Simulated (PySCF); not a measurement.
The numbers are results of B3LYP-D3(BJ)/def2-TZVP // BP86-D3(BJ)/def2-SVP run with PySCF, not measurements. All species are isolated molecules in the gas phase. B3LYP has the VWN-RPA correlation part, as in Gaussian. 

Reference species: [Mo(F)6] (neutral, multiplicity 1).

| Quantity | Result |
|---|---|
| HOMO | -12.51 eV |
| charge on the central atom (Mulliken) | 2.10 e |

Changed species: [Mo(F)5(CH3)] (1 of 6 F replaced by CH3; the reference has 0 of 6 F replaced by CH3).

### Question
Give the shifts of the HOMO and charge on the central atom (Mulliken).

### Answer
the HOMO rises by 2.92 eV, to -9.59 eV; the charge on the central atom (Mulliken) decreases by 0.34 e, to 1.76 e.
